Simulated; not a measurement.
Sg LXII, configuration [Kr] 4d9. Method: Dirac Kohn-Sham, PBE, spin-unpolarised, spherical densities, point nucleus; open shells fill j = l - 1/2 first; computed with a radial shooting solver on a logarithmic mesh with Libxc functionals.

Spin-orbit splittings of the eigenvalues, e(l+1/2) - e(l-1/2), with zeta = 2 splitting/(2l+1) and mean radii in bohr:

| shell | occ. | splitting (eV) | zeta (eV) | <r> j=l-1/2 | <r> j=l+1/2 |
|---|---|---|---|---|---|
| 2p | 6 | 7999 | 5333 | 0.03519 | 0.04756 |
| 3p | 6 | 1948 | 1299 | 0.1084 | 0.1296 |
| 3d | 10 | 355.6 | 142.2 | 0.1108 | 0.1167 |
| 4p | 6 | 636.7 | 424.5 | 0.2332 | 0.2656 |
| 4d | 9 | 117.2 | 46.90 | 0.2530 | 0.2613 |
| 5p | 0 | 270.4 | 180.3 | 0.4140 | 0.4566 |

Timing: the calculation behind this took 0.17 s on one thread of Arm Neoverse N1. The host was shared with other jobs.
